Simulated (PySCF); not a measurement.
Order these species by their calculated properties.

All species are isolated and taken at one optimised geometry, non-relativistic unless stated. Electronic properties by PySCF.

The conformers computed, where there is a choice (atom-mapped SMILES and torsion angles):
- `[CH2:1]=[C:2]=[C:3]=[CH:4][CH:5]([F:6])[F:7]`: C3–C4–C5–F6 129°
- `[CH2:1]=[C:2]([CH2:3][CH3:4])[C:5](=[O:6])[N:7]([CH3:8])[CH2:9][CH3:10]`: C1–C2–C3–C4 -114°, C1–C2–C5–O6 -112°, C2–C5–N7–C8 5°, C5–N7–C9–C10 -94°
- `[CH3:1][C@@H:2]1[O:3][S@@:4](=[O:5])[O:6][C@@H:7]1[O:8][C:9]([F:10])([F:11])[F:12]`: O6–C7–O8–C9 61°, C7–O8–C9–F10 -74°
- `[CH3:1][CH2:2][c:3]1[cH:4][cH:5][c:6]2[n-:7][n:8][n:9][c:10]2[cH:11]1`: C1–C2–C3–C4 -83°

The conformers of `CCCN1[SiH2]CC[SiH2]1`, `CCC[Si@H]1CC[SiH2]N1`, `FCC[C@@H]1CCOC1` and `CC(C)N1[SiH2]CC[SiH2]1` aren't listed.

Problem. Rank by HOMO–LUMO gap, lowest first (PBE0/pcSseg-1 at GFN2-xTB geometries).
A. `N#Cc1cccc(Cl)c1`
B. `CCC[Si@H]1CC[SiH2]N1`
C. `CCCN1[SiH2]CC[SiH2]1`
D. `C=C=C=CC(F)F`
E. `C=C(CC)C(=O)N(C)CC`
F. `C[C@@H]1O[S@@](=O)O[C@@H]1OC(F)(F)F`

Solution. D (5.45 eV), A (5.94 eV), E (6.71 eV), C (7.17 eV), F (7.44 eV), B (7.76 eV).

Problem. Rank by smallest rotational constant, lowest first (GFN2-xTB).
A. `O1[C@H]([C@H](O[S@@]1=O)OC(F)(F)F)C`
B. `c1(cc(Cl)ccc1)C#N`
C. `C(F)(F)C=C=C=C`
D. `CC1=CC=CC=C(C)C1`
E. `CCc1ccc2[n-]nnc2c1`

Solution. A (0.490 GHz), E (0.629 GHz), B (0.680 GHz), C (1.023 GHz), D (1.080 GHz).

Problem. By how much do the two ends of that ranking differ?

Solution. By 0.590 GHz, between `CC1=CC=CC=C(C)C1` and `C[C@@H]1O[S@@](=O)O[C@@H]1OC(F)(F)F`.

Problem. Rank by HOMO energy, highest first (PBE0/pcSseg-1 at GFN2-xTB geometries).
A. `CC(C)N1[SiH2]CC[SiH2]1`
B. `CC1=CC=CC=C(C)C1`
C. `[C@H]1(CCF)COCC1`
D. `CCC[Si@H]1CC[SiH2]N1`
E. `C(=C=CC(F)F)=C`
F. `C[C@@H]1O[S@@](=O)O[C@@H]1OC(F)(F)F`
G. `N#Cc1cccc(Cl)c1`

Solution. B (-6.10 eV), A (-6.64 eV), D (-6.92 eV), C (-7.30 eV), E (-7.64 eV), G (-7.86 eV), F (-8.49 eV).

Problem. Rank by dipole moment, lowest first (PBE0/pcSseg-1 at GFN2-xTB geometries).
A. `C=C=C=CC(F)F`
B. `C=C(CC)C(=O)N(C)CC`
C. `CC1=CC=CC=C(C)C1`
D. `[S@@]1(O[C@@H](C)[C@@H](OC(F)(F)F)O1)=O`
E. `N#CC1=CC=CC(Cl)=C1`

Solution. C (1.09 D), A (2.93 D), D (3.35 D), B (3.62 D), E (3.92 D).

Problem. By how much do the two ends of that ranking differ?

Solution. By 2.83 D, between `N#Cc1cccc(Cl)c1` and `CC1=CC=CC=C(C)C1`.

Timing: 10 timed runs behind this (PBE0/pcSseg-1 NMR shielding; inputs of 11 to 25 atoms) took 23 to 81 s of wall time each (median 48 s), on one thread of various Arm Neoverse and Intel Xeon processors (where recorded). Some hosts were shared, so the times are rough.
